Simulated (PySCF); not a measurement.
Isomers of C9H13Cl, one GFN2-xTB conformer each. Single-point energies are computed at PBE0/pcSseg-1 (PySCF, gas phase, no added dispersion term), electronic only.

**Question.** Rank them by PBE0/pcSseg-1 energy, lowest first (kJ/mol).
A. `[CH3:1][CH2:2][C:3]1=[C:4]([CH3:5])[CH:6]=[CH:7][CH2:8][C@@H:9]1[Cl:10]` with C1–C2–C3–C4 -98°, C3–C4–C6–C7 -14°, C6–C7–C8–C9 29°, C7–C8–C9–Cl10 78°, C2–C3–C9–C8 -154°
B. `[CH2:1]=[CH:2]/[C:3]([CH3:4])=[C:5](/[Cl:6])[C:7](=[CH2:8])[CH2:9][CH3:10]` with C1–C2–C3–C4 6°, C3–C5–C7–C8 -107°, C5–C7–C9–C10 74°

**Answer.** A (0.0), B (112.5).

GFN2-xTB itself gives, in the same order: 0.0, 128.1. Both levels put the same isomer lowest.

**Question.** Which frontier levels, dipoles and rotational constants go with these structures?

**Answer.** 
```tsv
SMILES	HOMO (eV, PBE0/pcSseg-1)	LUMO (eV)	dipole (D)	A, B, C (MHz)
CCC1=C(C)C=CC[C@@H]1Cl	-6.21	-0.99	2.40	1316, 1038, 764.1
C=C/C(C)=C(/Cl)C(=C)CC	-6.49	-1.06	1.32	1327, 885.5, 674.2
```

Timing: of two timed runs behind this (PBE0/pcSseg-1 NMR shielding; inputs of 23 atoms), the shorter took 50 s of wall time and the longer 66 s, on one thread of Intel Xeon 6975P-C (where recorded). Some hosts were shared with other jobs.
